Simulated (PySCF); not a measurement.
PySCF input file for CH₇F₂NSi₂, SMILES C[SiH2]N[SiH](F)F, PBE/def2-TZVP. Geometry: B3LYP-D3(BJ)/def2-SVP. The structure was generated by enumeration, and PubChem lists no compound with its InChIKey, so it may never have been made. One conformer was computed; it need not be the lowest.

```python
import numpy as np
from pyscf import gto, scf, dft, lo
from pyscf.data import radii
from pyscf.prop.polarizability import rks as pol

mol = gto.M(
    atom='''
    Si    1.26168831    0.36432939    0.12112863
    F     2.54945492   -0.60652957    0.26456500
    F     1.65995931    1.35403297   -1.09774846
    N    -0.14504893   -0.52795196   -0.24515928
    Si   -1.67842339   -0.58517979    0.61705376
    C    -3.07434619    0.15254345   -0.39804543
    H     1.08409312    1.14541476    1.35428813
    H    -0.09177718   -1.10542225   -1.08454901
    H    -2.00962181   -2.00037330    0.95791648
    H    -1.47080662    0.18958569    1.87227703
    H    -4.02657392    0.10730547    0.15584506
    H    -3.20931295   -0.39757109   -1.34376613
    H    -2.86501789    1.20583875   -0.64352666
    ''',
    basis='def2-TZVP',
    charge=0,
    spin=0,
    max_memory=1600,
    verbose=4,
)
mf = dft.RKS(mol, xc='pbe').density_fit(auxbasis='def2-universal-jkfit')
mf.grids.level = 3
mf.conv_tol = 1e-10
mf.max_cycle = 100
mf.kernel()
mf.analyze()

# [left out here: the lines that compute and print the populations, bond orders and multipoles]
```

Log of the run:

```
PySCF version 2.14.0

[INPUT] verbose = 4
[INPUT] num. atoms = 13
[INPUT] num. electrons = 66
[INPUT] charge = 0
[INPUT] spin (= nelec alpha-beta = 2S) = 0
[INPUT] symmetry False subgroup None
[INPUT] Mole.unit = angstrom
[INPUT] Symbol           X                Y                Z      unit          X                Y                Z       unit  Magmom
[INPUT]  1 Si     1.261688310000   0.364329390000   0.121128630000 AA    2.384245360465   0.688482766230   0.228899936544 Bohr   0.0
[INPUT]  2 F      2.549454920000  -0.606529570000   0.264565000000 AA    4.817771565725  -1.146174773750   0.499955392146 Bohr   0.0
[INPUT]  3 F      1.659959310000   1.354032970000  -1.097748460000 AA    3.136868473822   2.558751476931  -2.074443943063 Bohr   0.0
[INPUT]  4 N     -0.145048930000  -0.527951960000  -0.245159280000 AA   -0.274102752361  -0.997684611327  -0.463283896096 Bohr   0.0
[INPUT]  5 Si    -1.678423390000  -0.585179790000   0.617053760000 AA   -3.171760528164  -1.105829536730   1.166062610533 Bohr   0.0
[INPUT]  6 C     -3.074346190000   0.152543450000  -0.398045430000 AA   -5.809672311200   0.288265342596  -0.752196847835 Bohr   0.0
[INPUT]  7 H      1.084093120000   1.145414760000   1.354288130000 AA    2.048639090325   2.164520195434   2.559233659449 Bohr   0.0
[INPUT]  8 H     -0.091777180000  -1.105422250000  -1.084549010000 AA   -0.173433734685  -2.088945304500  -2.049500597568 Bohr   0.0
[INPUT]  9 H     -2.009621810000  -2.000373300000   0.957916480000 AA   -3.797634834853  -3.780157683892   1.810199797407 Bohr   0.0
[INPUT] 10 H     -1.470806620000   0.189585690000   1.872277030000 AA   -2.779421693997   0.358265031237   3.538090816014 Bohr   0.0
[INPUT] 11 H     -4.026573920000   0.107305470000   0.155845060000 AA   -7.609121929116   0.202777949968   0.294504481266 Bohr   0.0
[INPUT] 12 H     -3.209312950000  -0.397571090000  -1.343766130000 AA   -6.064722523520  -0.751300475145  -2.539349961167 Bohr   0.0
[...]
MO #231 energy= 8.43580163021244   occ= 0
MO #232 energy= 8.50763904341792   occ= 0
MO #233 energy= 8.53703553589804   occ= 0
MO #234 energy= 8.67267391664976   occ= 0
MO #235 energy= 11.2760868481761   occ= 0
MO #236 energy= 11.4793190570139   occ= 0
MO #237 energy= 21.8799321461221   occ= 0
MO #238 energy= 31.5606150418023   occ= 0
MO #239 energy= 56.4157615336434   occ= 0
MO #240 energy= 56.4507679367109   occ= 0
 ** Mulliken pop on meta-lowdin orthogonal AOs  **
 ** Mulliken pop  **
pop of  0 Si 1s           1.99998
pop of  0 Si 2s           1.99957
pop of  0 Si 3s           0.87090
pop of  0 Si 4s           0.00932
pop of  0 Si 5s           0.00061
pop of  0 Si 2px          1.99980
pop of  0 Si 2py          1.99980
pop of  0 Si 2pz          1.99980
pop of  0 Si 3px          0.48422
pop of  0 Si 3py          0.56067
pop of  0 Si 3pz          0.62854
pop of  0 Si 4px          0.01196
pop of  0 Si 4py          0.01356
pop of  0 Si 4pz          0.01484
pop of  0 Si 5px          0.00237
pop of  0 Si 5py          0.00193
pop of  0 Si 5pz          0.00137
pop of  0 Si 6px          0.00027
pop of  0 Si 6py          0.00021
pop of  0 Si 6pz          0.00016
pop of  0 Si 3dxy         0.01237
pop of  0 Si 3dyz         0.01196
pop of  0 Si 3dz^2        0.01283
pop of  0 Si 3dxz         0.01406
pop of  0 Si 3dx2-y2      0.01686
pop of  0 Si 4dxy         0.00443
pop of  0 Si 4dyz         0.00467
pop of  0 Si 4dz^2        0.00311
pop of  0 Si 4dxz         0.00233
pop of  0 Si 4dx2-y2      0.00306
pop of  0 Si 4f-3         0.00090
pop of  0 Si 4f-2         0.00112
pop of  0 Si 4f-1         0.00090
pop of  0 Si 4f+0         0.00075
pop of  0 Si 4f+1         0.00041
pop of  0 Si 4f+2         0.00035
pop of  0 Si 4f+3         0.00142
pop of  1 F 1s            1.99995
pop of  1 F 2s            1.84897
pop of  1 F 3s            0.00272
pop of  1 F 4s            0.00052
pop of  1 F 5s            0.00008
pop of  1 F 2px           1.83155
pop of  1 F 2py           1.86789
pop of  1 F 2pz           1.91383
pop of  1 F 3px           0.00101
pop of  1 F 3py           0.00132
pop of  1 F 3pz           0.00219
pop of  1 F 4px           0.00089
pop of  1 F 4py           0.00052
pop of  1 F 4pz           0.00015
pop of  1 F 3dxy          0.00338
pop of  1 F 3dyz          0.00070
pop of  1 F 3dz^2         0.00117
pop of  1 F 3dxz          0.00127
pop of  1 F 3dx2-y2       0.00196
pop of  1 F 4dxy          0.00066
pop of  1 F 4dyz          0.00012
pop of  1 F 4dz^2         0.00023
pop of  1 F 4dxz          0.00021
pop of  1 F 4dx2-y2       0.00033
pop of  1 F 4f-3          0.00010
pop of  1 F 4f-2          0.00004
pop of  1 F 4f-1          0.00003
pop of  1 F 4f+0          0.00002
pop of  1 F 4f+1          0.00004
pop of  1 F 4f+2          0.00001
pop of  1 F 4f+3          0.00007
pop of  2 F 1s            1.99995
pop of  2 F 2s            1.84927
pop of  2 F 3s            0.00275
pop of  2 F 4s            0.00052
pop of  2 F 5s            0.00008
pop of  2 F 2px           1.90891
pop of  2 F 2py           1.86444
pop of  2 F 2pz           1.84085
pop of  2 F 3px           0.00154
pop of  2 F 3py           0.00156
pop of  2 F 3pz           0.00146
pop of  2 F 4px           0.00023
pop of  2 F 4py           0.00060
pop of  2 F 4pz           0.00072
pop of  2 F 3dxy          0.00098
pop of  2 F 3dyz          0.00308
pop of  2 F 3dz^2         0.00194
pop of  2 F 3dxz          0.00140
pop of  2 F 3dx2-y2       0.00103
pop of  2 F 4dxy          0.00018
pop of  2 F 4dyz          0.00058
pop of  2 F 4dz^2         0.00035
pop of  2 F 4dxz          0.00025
pop of  2 F 4dx2-y2       0.00019
pop of  2 F 4f-3          0.00001
pop of  2 F 4f-2          0.00006
pop of  2 F 4f-1          0.00009
pop of  2 F 4f+0          0.00004
pop of  2 F 4f+1          0.00003
pop of  2 F 4f+2          0.00006
pop of  2 F 4f+3          0.00002
pop of  3 N 1s            1.99990
pop of  3 N 2s            1.35998
pop of  3 N 3s            0.00141
pop of  3 N 4s            0.00245
pop of  3 N 5s            0.00021
pop of  3 N 2px           1.43582
pop of  3 N 2py           1.54038
pop of  3 N 2pz           1.40921
pop of  3 N 3px           0.00290
pop of  3 N 3py           0.00997
pop of  3 N 3pz           0.00551
pop of  3 N 4px           0.00214
pop of  3 N 4py           0.00065
pop of  3 N 4pz           0.00063
pop of  3 N 3dxy          0.00132
pop of  3 N 3dyz          0.00157
pop of  3 N 3dz^2         0.00038
pop of  3 N 3dxz          0.00074
pop of  3 N 3dx2-y2       0.00098
pop of  3 N 4dxy          0.00030
pop of  3 N 4dyz          0.00026
pop of  3 N 4dz^2         0.00013
pop of  3 N 4dxz          0.00022
pop of  3 N 4dx2-y2       0.00030
pop of  3 N 4f-3          0.00044
pop of  3 N 4f-2          0.00027
pop of  3 N 4f-1          0.00050
pop of  3 N 4f+0          0.00019
pop of  3 N 4f+1          0.00012
pop of  3 N 4f+2          0.00047
pop of  3 N 4f+3          0.00034
pop of  4 Si 1s           1.99998
pop of  4 Si 2s           1.99956
pop of  4 Si 3s           1.03149
pop of  4 Si 4s           0.00317
pop of  4 Si 5s           0.00030
pop of  4 Si 2px          1.99979
pop of  4 Si 2py          1.99979
pop of  4 Si 2pz          1.99979
pop of  4 Si 3px          0.59772
pop of  4 Si 3py          0.84321
pop of  4 Si 3pz          0.73787
pop of  4 Si 4px          0.00664
pop of  4 Si 4py          0.00763
pop of  4 Si 4pz          0.00780
pop of  4 Si 5px          0.00147
pop of  4 Si 5py          0.00068
pop of  4 Si 5pz          0.00085
pop of  4 Si 6px          0.00018
pop of  4 Si 6py          0.00009
pop of  4 Si 6pz          0.00011
pop of  4 Si 3dxy         0.00861
pop of  4 Si 3dyz         0.00754
pop of  4 Si 3dz^2        0.00621
pop of  4 Si 3dxz         0.00718
pop of  4 Si 3dx2-y2      0.00799
pop of  4 Si 4dxy         0.00098
pop of  4 Si 4dyz         0.00151
pop of  4 Si 4dz^2        0.00174
pop of  4 Si 4dxz         0.00155
pop of  4 Si 4dx2-y2      0.00248
pop of  4 Si 4f-3         0.00044
pop of  4 Si 4f-2         0.00029
pop of  4 Si 4f-1         0.00040
pop of  4 Si 4f+0         0.00028
pop of  4 Si 4f+1         0.00011
pop of  4 Si 4f+2         0.00060
pop of  4 Si 4f+3         0.00045
pop of  5 C 1s            1.99985
pop of  5 C 2s            1.09006
pop of  5 C 3s            0.00171
pop of  5 C 4s            0.00324
pop of  5 C 5s            0.00029
pop of  5 C 2px           1.18456
pop of  5 C 2py           1.15261
pop of  5 C 2pz           1.16349
pop of  5 C 3px           0.00131
pop of  5 C 3py           0.00136
pop of  5 C 3pz           0.00222
pop of  5 C 4px           0.00050
pop of  5 C 4py           0.00032
pop of  5 C 4pz           0.00027
pop of  5 C 3dxy          0.00061
pop of  5 C 3dyz          0.00074
pop of  5 C 3dz^2         0.00048
pop of  5 C 3dxz          0.00117
pop of  5 C 3dx2-y2       0.00059
pop of  5 C 4dxy          0.00014
pop of  5 C 4dyz          0.00016
pop of  5 C 4dz^2         0.00035
pop of  5 C 4dxz          0.00022
pop of  5 C 4dx2-y2       0.00038
pop of  5 C 4f-3          0.00029
pop of  5 C 4f-2          0.00019
pop of  5 C 4f-1          0.00049
pop of  5 C 4f+0          0.00017
pop of  5 C 4f+1          0.00007
pop of  5 C 4f+2          0.00090
pop of  5 C 4f+3          0.00020
pop of  6 H 1s            1.10661
pop of  6 H 2s            0.00409
pop of  6 H 3s            0.00118
pop of  6 H 2px           0.00023
pop of  6 H 2py           0.00173
pop of  6 H 2pz           0.00367
pop of  7 H 1s            0.74231
pop of  7 H 2s            0.00475
pop of  7 H 3s            0.00386
pop of  7 H 2px           0.00039
pop of  7 H 2py           0.00097
pop of  7 H 2pz           0.00076
pop of  8 H 1s            1.09874
pop of  8 H 2s            0.00318
pop of  8 H 3s            0.00102
pop of  8 H 2px           0.00026
pop of  8 H 2py           0.00336
pop of  8 H 2pz           0.00020
pop of  9 H 1s            1.08975
pop of  9 H 2s            0.00286
pop of  9 H 3s            0.00054
pop of  9 H 2px           0.00012
pop of  9 H 2py           0.00097
pop of  9 H 2pz           0.00240
pop of  10 H 1s           0.85587
pop of  10 H 2s           0.00359
pop of  10 H 3s           0.00233
pop of  10 H 2px          0.00046
pop of  10 H 2py          0.00005
pop of  10 H 2pz          0.00019
pop of  11 H 1s           0.86117
pop of  11 H 2s           0.00373
pop of  11 H 3s           0.00232
pop of  11 H 2px          0.00011
pop of  11 H 2py          0.00015
pop of  11 H 2pz          0.00041
pop of  12 H 1s           0.85719
pop of  12 H 2s           0.00386
pop of  12 H 3s           0.00239
pop of  12 H 2px          0.00009
pop of  12 H 2py          0.00047
pop of  12 H 2pz          0.00008
 [note: PySCF takes these on meta-Lowdin orbitals]
 ** Mulliken atomic charges  **
charge of    0Si =      1.30858
charge of    1F =     -0.48191
charge of    2F =     -0.48318
charge of    3N =     -0.77968
charge of    4Si =      0.71351
charge of    5C =     -0.60891
charge of    6H =     -0.11751
charge of    7H =      0.24695
charge of    8H =     -0.10676
charge of    9H =     -0.09664
charge of   10H =      0.13751
charge of   11H =      0.13211
charge of   12H =      0.13592
Dipole moment(X, Y, Z, Debye): -2.53439, -0.45188, -0.21926
Mulliken charges [ 0.6548 -0.2789 -0.2806 -0.4263  0.2638 -0.4544 -0.0433  0.2168 -0.0316
 -0.0246  0.1344  0.1303  0.1396] spin [0. 0. 0. 0. 0. 0. 0. 0. 0. 0. 0. 0. 0.]
lowdin charges [-0.0723  0.0188  0.0172 -0.1706  0.1832 -0.4699 -0.0367  0.186  -0.0324
 -0.0226  0.1343  0.1314  0.1335] spin [0. 0. 0. 0. 0. 0. 0. 0. 0. 0. 0. 0. 0.]
meta_lowdin charges [ 1.3086 -0.4819 -0.4832 -0.7797  0.7135 -0.6089 -0.1175  0.247  -0.1068
 -0.0966  0.1375  0.1321  0.1359] spin [0. 0. 0. 0. 0. 0. 0. 0. 0. 0. 0. 0. 0.]
IAO charges [ 1.4788 -0.5159 -0.5172 -0.9299  0.8757 -0.7447 -0.1564  0.2781 -0.1355
 -0.1234  0.1657  0.1603  0.1644] spin [0. 0. 0. 0. 0. 0. 0. 0. 0. 0. 0. 0. 0.]
bond order Si1-F2: Mayer 1.156, Wiberg (Lowdin) 1.728
bond order Si1-F3: Mayer 1.150, Wiberg (Lowdin) 1.726
bond order Si1-N4: Mayer 1.207, Wiberg (Lowdin) 1.485
bond order Si1-Si5: Mayer 0.077, Wiberg (Lowdin) 0.222
bond order N4-Si5: Mayer 1.075, Wiberg (Lowdin) 1.346
bond order Si5-C6: Mayer 1.010, Wiberg (Lowdin) 1.256
bond order Si1-H7: Mayer 0.931, Wiberg (Lowdin) 0.907
bond order Si1-H8: Mayer 0.033, Wiberg (Lowdin) 0.106
bond order N4-H8: Mayer 0.885, Wiberg (Lowdin) 0.870
bond order Si5-H9: Mayer 0.938, Wiberg (Lowdin) 0.920
bond order Si5-H10: Mayer 0.947, Wiberg (Lowdin) 0.910
bond order C6-H11: Mayer 0.939, Wiberg (Lowdin) 0.898
bond order C6-H12: Mayer 0.943, Wiberg (Lowdin) 0.900
bond order C6-H13: Mayer 0.944, Wiberg (Lowdin) 0.900
dipole / D [-2.5344 -0.4519 -0.2193] traceless quadrupole (Buckingham) / D A [[-2.1408  0.2219  2.4435]
 [ 0.2219 -0.0212  5.7123]
 [ 2.4435  5.7123  2.162 ]]
ESP charges [ 0.7341 -0.2697 -0.2626 -0.8163  0.6699 -0.7038 -0.0642  0.4136 -0.1377
 -0.1165  0.176   0.1837  0.1935]
Isotropic polarizability 69.962871954
Polarizability anisotropy 17.473089304
```

The calculation finished and met its thresholds. The polarizabilities are in bohr³. The anisotropy that PySCF prints uses only the diagonal elements of the tensor in the input frame; the off-diagonal elements are not zero here, so the rotation-invariant anisotropy is somewhat larger.

Cost: about 110 core-seconds (a rough figure).
